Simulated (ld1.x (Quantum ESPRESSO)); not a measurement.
# What the settings do to the ultrasoft potential of neptunium (Np)

Base potential:

* Element: neptunium (Np)
* Generator: ld1.x (Quantum ESPRESSO) 7.5
* Type: ultrasoft
* Functional: PBE
* Relativity: scalar-relativistic
* Frozen core: [Xe] 4f14 5d10
* Valence charge: 15
* Reference configuration: 5f5 6s2 6p6 6d0 7s2 7p0
* Partial waves: 6s (bound): rcut 1.85, rcutus 1.95 bohr; 7s (bound): rcut 1.85, rcutus 1.95 bohr; 6p (bound): rcut 2.55, rcutus 2.70 bohr; 7p (bound, empty): rcut 2.55, rcutus 2.70 bohr; 6d (bound, empty): rcut 3.15, rcutus 3.45 bohr; 6d channel at 3.25 Ry: rcut 3.15, rcutus 3.45 bohr; 5f (bound): rcut 1.15, rcutus 1.50 bohr; 5f channel at 0.4 Ry: rcut 1.15, rcutus 1.50 bohr
* Local potential: all-electron potential smoothed inside 1.15 bohr (lloc = -1)
* Core correction: Bessel-smoothed model core inside 1.25 bohr
* Augmentation charge: built from norm-conserving waves at rcut, not smoothed further

Cutoffs, loose and tight: the cutoffs (Ry, on a coarse ladder) from which the occupation-weighted sum of valence levels, in a spherical-Bessel basis at the reference potential, stays within 10 and 1 mRy of its value at 400 Ry. They do not see the model core or the augmentation charge, which bear on the density cutoff. Test errors are all-electron minus pseudo excitation energies from the reference, over the configurations 5f4 6s2 6p6 6d1 7s2 7p0; 5f4 6s2 6p6 6d1 7s1 7p0; 5f4 6s2 6p6 6d1 7s0 7p0; 5f4 6s2 6p6 6d2 7s0 7p0; 5f4 6s2 6p6 6d1.5 7s1.5 7p0; 5f4 6s2 6p6 6d1 7s0 7p1; 5f3 6s2 6p6 6d1 7s2 7p0. A dash means not determined; rows that change the core or the reference have their own tests.

Cutoffs are not given where the Bessel-basis levels miss the radial ones by over 6 mRy, ghosts where they miss by over 20 mRy; a channel whose overlap is not positive is not tested.

| change | outcome | bound ghosts | largest test error (meV) |
| --- | --- | --- | --- |
| base | generated, overlap not positive | not determined (overlap not positive) | test run stopped at test 1 of 7 (negative rho) |
| waves 6s (bound): rcut 1.85, rcutus 2.38 bohr; 7s (bound): rcut 1.85, rcutus 2.38 bohr | generated, overlap not positive | not determined (overlap not positive) | test run stopped at test 1 of 7 (negative rho) |
| wave 5f channel at 0.4 Ry: rcut 1.15, rcutus 1.50 bohr becomes 5f channel at -0.03 Ry: rcut 1.15, rcutus 1.50 bohr | generated, overlap not positive | not determined (overlap not positive) | test run stopped at test 1 of 7 (negative rho) |
| waves 5f (bound): rcut 1.15, rcutus 1.38 bohr; 5f channel at 0.4 Ry: rcut 1.15, rcutus 1.38 bohr | generated, overlap not positive | not determined (overlap not positive) | test run stopped at test 1 of 7 (negative rho) |
| waves 6p (bound): rcut 2.22, rcutus 2.36 bohr; 7p (bound): rcut 2.22, rcutus 2.36 bohr | generated, overlap not positive | not determined (overlap not positive) | test run stopped at test 2 of 7 (negative rho), 1 before it not solved |
| local potential all-electron potential smoothed inside 1.52 bohr (lloc = -1) | failed: chargeps: negative rho | – | – |
| all radii but the core radius scaled by about 1.21 (s 2.36, p 3.26, d 4.16, f 1.82 bohr, rcut 2.24/3.08/3.80/1.38); local potential all-electron potential smoothed inside 1.38 bohr (lloc = -1) | failed: chargeps: negative rho | – | – |
| reference 5f3.5 6s2 6p6 6d1.5 7s2 7p0 | failed: chargeps: negative rho | – | – |
| core correction Bessel-smoothed model core inside 1.18 bohr | generated, overlap not positive | not determined (overlap not positive) | test run stopped at test 1 of 7 (negative rho) |
| local potential all-electron potential smoothed inside 2.55 bohr (lloc = -1) | generated, misses its reference levels by 0.93 eV | not determined | test run stopped at test 2 of 7 (negative rho), 1 before it not solved |

Problem. What comes out with this change to the base: type TM; waves now 6p (bound): rc 2.70 bohr; 6d (bound): rc 3.45 bohr; 5f (bound): rc 1.50 bohr; 6s (bound): rc 1.95 bohr; local potential the s channel?

Solution. outcome: failed: run_pseudo: Errors in PS-KS equation. Cause: the pseudo-atom solver did not find the valence states with the expected number of nodes, which is the usual sign of a ghost state.

Timing: 11 timed runs behind this (4 unconverged or failed) lasted 0.98 to 3.7 s of wall time each (median 2 s), on one thread (processor not recorded).
